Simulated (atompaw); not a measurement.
## Mn: PAW (atompaw) pseudisation with LDA (PW92), scalar-relativistic reference atom.

| Property | Result |
| --- | --- |
| Element | Mn |
| Generator | atompaw 4.2.0.5 |
| Type | PAW |
| Functional | LDA (PW92) |
| Relativity | scalar-relativistic |
| Frozen core | [Ne] |
| Valence charge | 15 |
| Reference configuration | 3s2 3p6 3d5 4s1 4p0 (charge +1) |
| Partial waves | 3s (bound): rc 1.25 bohr; 4s (bound): rc 2.20 bohr; 3p (bound): rc 1.45 bohr; 4p (bound, empty): rc 2.20 bohr; 3d (bound): rc 2.20 bohr; 3d channel at 0.75 Ry: rc 2.20 bohr |
| Local potential | bessel scheme, radius 2.15 bohr |
| Core correction | smooth core density matched at 1.80 bohr |
| Augmentation charge | sinc compensation charge, radius 2.15 bohr; PAW radius 2.20 bohr; waves and projectors: custom rrkj vanderbiltortho |

All-electron outer shells of the reference configuration (LDA (PW92), scalar-relativistic, ld1.x):

| shell | level (eV) | outermost node (bohr) | outermost maximum (bohr) |
| --- | --- | --- | --- |
| 2p | -637.97 | – | 0.19 |
| 3s | -93.71 | 0.34 | 0.74 |
| 3p | -62.80 | 0.31 | 0.75 |
| 3d | -15.22 | – | 0.75 |
| 4s | -12.16 | 1.05 | 2.35 |
| 4p | -7.39 | 1.15 | 2.91 |

Estimate the cutoffs (Ry, on a coarse ladder) from which the occupation-weighted sum of valence levels, in a spherical-Bessel basis at the reference potential, stays within 10 and 1 mRy of its value at 400 Ry.

40 Ry and 70 Ry.

What does a ghost test show?

No extra level below or beside the all-electron valence levels (s, p, d, f tested).

Is the overlap operator S = 1 + Σ q|β⟩⟨β| positive definite (Bessel basis up to 400 Ry)?

Yes: its lowest eigenvalue is 0.44 (s channel).

The atompaw run behind this took 4.8 s of wall time on one thread (processor not recorded).
